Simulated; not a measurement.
A set of 12 reactions (redistribution), with CCSD(T)/CBS values in kJ/mol:

```json
{"reaction": "`C[O][AlH][SH]` + `F[SiH2]C(F)[SiH3]` → `F[CH]([SiH3])[AlH][SH]` + `CO[SiH2]F`", "ΔE": "15.5"}
{"reaction": "`[CH3][Al]([NH2])[SiH2][SiH3]` + `S[S][GeH3]` → `[SiH3][SiH2][S][GeH3]` + `[CH3][Al]([NH2])[SH]`", "ΔE": "-204.6"}
{"reaction": "`C[Si](N)(O)O[SiH3]` + `[SiH3][AlH][Br]` → `C[Si](N)(O)[SiH3]` + `[SiH3][O][AlH][Br]`", "ΔE": "-8.1"}
{"reaction": "`BN=C` + `I[SiH]1C=CN1` → `C=NBI` + `C1=C[SiH2]N1`", "ΔE": "34.6"}
{"reaction": "`C#[C][Zr]([Cl])([Cl])[Cl]` + `[F][Ge]([F])([F])[F]` → `[F][Zr]([Cl])([Cl])[Cl]` + `C#[C][Ge]([F])([F])[F]`", "ΔE": "-114.8"}
{"reaction": "`BOB` + `O[SiH](F)[SiH2]S` → `B[SiH](O)F` + `BO[SiH2]S`", "ΔE": "42.1"}
{"reaction": "`FC(F)(F)COB(Cl)Cl` + `BN[SiH3]` → `FC(F)(F)COBCl` + `BN[SiH2]Cl`", "ΔE": "-32.6"}
{"reaction": "`[CH3][W]([F])(=[S])=[S]` + `[OH][Al]([F])[SeH]` → `[F][W]([F])(=[S])=[S]` + `[CH3][Al]([OH])[SeH]`", "ΔE": "69.5"}
{"reaction": "`C[NH][Al]([F])[F]` + `[SH][Ge]([SH])([SH])[Cl]` → `C[NH][Al]([F])[Cl]` + `[F][Ge]([SH])([SH])[SH]`", "ΔE": "32.0"}
{"reaction": "`C[O][Sn]([F])([F])[O]C` + `N[SiH](N)Cl` → `C[O][Sn]([NH2])([F])[F]` + `CO[SiH](N)Cl`", "ΔE": "-35.6"}
{"reaction": "`[AlH2][SiH2][SiH2][GaH2]` + `N#CN[SiH2]O` → `O[SiH2]N[SiH2][AlH2]` + `N#C[SiH2][GaH2]`", "ΔE": "-101.3"}
{"reaction": "`CC(O)[O][AlH2]` + `F[SiH2]C[SiH3]` → `F[SiH2][CH2][AlH2]` + `CC(O)O[SiH3]`", "ΔE": "46.9"}
```

Computed with an electronic-structure code on PBE0-D4/def2-TZVP structures; ΔE is electronic, products minus reactants. CCSD(T)/CBS adds triple-zeta CCSD(T) − MP2 to the extrapolated MP2 energy (def2 sets, frozen cores). This one scheme is used for every species. Functionals use def2-TZVPP. B3LYP here is the variant with VWN-RPA as its local correlation; programs differ in this. def2 core potentials past Kr. For Br, Ga, Ge, I, Se, Sn, W, Zr outer-core shells are correlated without core-valence functions, which leaves a few kJ/mol of doubt a bond. Scalar relativity is left out up to krypton. One conformer a species, not always the lowest.

(1) Give the mean, mean absolute and largest difference (level minus CCSD(T)/CBS, kJ/mol) for: PBE-D4, r2SCAN-D4, PBE0-D4, ωB97M-V, B2PLYP, r2SCAN, B3LYP, HF/def2-TZVPP, MP2/def2-TZVPP, SCS-MP2/def2-TZVPP, SCS-MP2/def2-QZVPP, HF/CBS(def2), MP2/CBS(def2), CCSD/CBS(def2). (Best estimate.)

The largest T1 diagnostic in the set is 0.022, for `[CH3][W]([F])(=[S])=[S]` (customary mark 0.02).

CCSD(T)/CBS is a level of theory with its own doubt, and the functionals carry their triple-zeta basis error, so these figures describe this set and don't rank the functionals.

## Answers

(1) The calculation gave: 
| level | mean | mean absolute | largest |
| --- | --- | --- | --- |
| PBE-D4 | 5.0 | 11.2 | 40.5 |
| r2SCAN-D4 | 1.3 | 6.4 | 24.5 |
| PBE0-D4 | 3.6 | 7.5 | 32.6 |
| ωB97M-V | -1.6 | 3.1 | -14.9 |
| B2PLYP | -0.9 | 3.1 | -12.4 |
| r2SCAN | 1.1 | 6.3 | 24.4 |
| B3LYP | -0.4 | 5.6 | -19.9 |
| HF/def2-TZVPP | -4.6 | 7.2 | -12.9 |
| MP2/def2-TZVPP | -0.4 | 4.6 | -12.7 |
| SCS-MP2/def2-TZVPP | -1.4 | 4.3 | 10.1 |
| SCS-MP2/def2-QZVPP | -1.7 | 3.8 | -12.3 |
| HF/CBS(def2) | -4.7 | 7.6 | -15.7 |
| MP2/CBS(def2) | -0.8 | 3.5 | -13.5 |
| CCSD/CBS(def2) | -0.7 | 1.9 | 4.7 |

Wall-clock times of runs on species here (5 to 15 atoms): PBE-D4/def2-TZVPP single point (48 runs), 0.7 to 16 s each on 2 to 4 threads, plus one NVIDIA H100 GPU for 6 of the runs; r2SCAN-D4/def2-TZVPP single point (48 runs), 1.1 to 17 s each on 2 to 4 threads, plus one NVIDIA H100 GPU for 6 of the runs; wB97M-V/def2-TZVPP single point (48 runs), 2.5 to 45 s each on 2 to 4 threads, plus one NVIDIA H100 GPU for 6 of the runs; CCSD(T)/def2-QZVPP single point (4 runs), 9 to 71 s each on 2 to 4 threads, plus one NVIDIA H100 GPU for 3 of the runs; PBE0-D4/def2-TZVP relaxation (48 runs), 6 s to 3.3 min each on 2 to 4 threads, plus one NVIDIA H100 GPU for 7 of the runs; PBE0-D4/def2-TZVP vibrational analysis (36 runs), 7 s to 6.2 min each on 2 to 4 threads, plus one NVIDIA H100 GPU for 3 of the runs. They ran on various AMD EPYC, Arm Neoverse and Intel Xeon processors (where recorded). Some hosts and some GPUs were shared, and the program was a development build.
